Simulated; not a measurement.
Values are calculated unless marked as measured or tabulated.
All-electron atom: Fr29+ in [Kr] 4d9 4f12 5p1 (not the ground configuration).

Level of theory: non-relativistic Kohn-Sham, Wu-Cohen GGA, spin-polarised, spherical densities, point nucleus; open shells are filled with parallel spins first (spin-orbit coupling, left out, can overturn this in heavy ions); relativity is left out, which matters for an element this heavy (a radial shooting solver on a logarithmic mesh with Libxc functionals).

Energy parts (hartree):
total: -22077.0140
kinetic: 22073.4737
electron-nucleus: -50539.4375
Hartree: 6751.6926
exchange-correlation: -362.7428

Orbitals (lengths in bohr, moments of r in powers of bohr; r(90%) holds 90 % of the orbital's charge):
| orbital | occ. | eigenvalue (hartree) | <r^4> | r(90%) | <r> | <r^2> |
|---|---|---|---|---|---|---|
| 1s up | 1 | -3317.841 | 4.109e-07 | 0.0309 | 0.01739 | 0.0004040 |
| 1s down | 1 | -3317.828 | 4.109e-07 | 0.0309 | 0.01739 | 0.0004040 |
| 2s up | 1 | -594.3144 | 0.00006485 | 0.112 | 0.07292 | 0.006228 |
| 2s down | 1 | -594.2587 | 0.00006484 | 0.112 | 0.07292 | 0.006228 |
| 2p up | 3 | -574.9864 | 0.00004032 | 0.0992 | 0.06153 | 0.004579 |
| 2p down | 3 | -574.9397 | 0.00004031 | 0.0992 | 0.06153 | 0.004579 |
| 3s up | 1 | -169.5448 | 0.002109 | 0.265 | 0.1821 | 0.03775 |
| 3s down | 1 | -169.4092 | 0.002106 | 0.265 | 0.1820 | 0.03772 |
| 3p up | 3 | -160.2252 | 0.001839 | 0.257 | 0.1729 | 0.03452 |
| 3p down | 3 | -160.0980 | 0.001836 | 0.257 | 0.1728 | 0.03450 |
| 3d up | 5 | -142.8434 | 0.001187 | 0.231 | 0.1501 | 0.02625 |
| 3d down | 5 | -142.7336 | 0.001184 | 0.231 | 0.1501 | 0.02622 |
| 4s up | 1 | -62.65925 | 0.03886 | 0.546 | 0.3849 | 0.1663 |
| 4s down | 1 | -62.45922 | 0.03889 | 0.546 | 0.3850 | 0.1664 |
| 4p up | 3 | -58.42662 | 0.03977 | 0.551 | 0.3840 | 0.1667 |
| 4p down | 3 | -58.22471 | 0.03980 | 0.551 | 0.3842 | 0.1668 |
| 4d up | 5 | -50.59313 | 0.04058 | 0.556 | 0.3791 | 0.1644 |
| 4d down | 4 | -50.38597 | 0.04063 | 0.557 | 0.3792 | 0.1646 |
| 4f up | 7 | -39.92035 | 0.03812 | 0.552 | 0.3615 | 0.1508 |
| 4f down | 5 | -39.70773 | 0.03818 | 0.552 | 0.3616 | 0.1509 |
| 5s up | 0 | -31.63070 | 0.4357 | 0.993 | 0.7159 | 0.5699 |
| 5s down | 0 | -31.42657 | 0.4373 | 0.994 | 0.7166 | 0.5710 |
| 5p up | 1 | -29.78037 | 0.4769 | 1.02 | 0.7298 | 0.5941 |
| 5p down | 0 | -29.57811 | 0.4788 | 1.02 | 0.7305 | 0.5953 |
| 5d up | 0 | -26.45077 | 0.5684 | 1.07 | 0.7567 | 0.6431 |
| 5d down | 0 | -26.25242 | 0.5709 | 1.07 | 0.7576 | 0.6445 |

The highest occupied level is 5p up at -810.37 eV. The configuration is held as typed, so some empty levels lie below it. The electron density at the nucleus is 4.737e+05 e/bohr^3. The spin density at the nucleus is -4.388 e/bohr^3 (1s -0.956, 2s -1.792, 3s -4.721, 4s 3.082). Virial ratio -V/T = 2.00016. Spin moment in Bohr magnetons: 4. The density falls to 0.001 e/bohr^3 at r = 1.44 bohr. Summed over all electrons, <r^2> = 5.803 bohr^2, which gives a Langevin (diamagnetic) susceptibility term of -4.6 x 10^-6 cm^3/mol.

Timing: the run behind this took 0.26 s of wall time on one thread (processor not recorded).
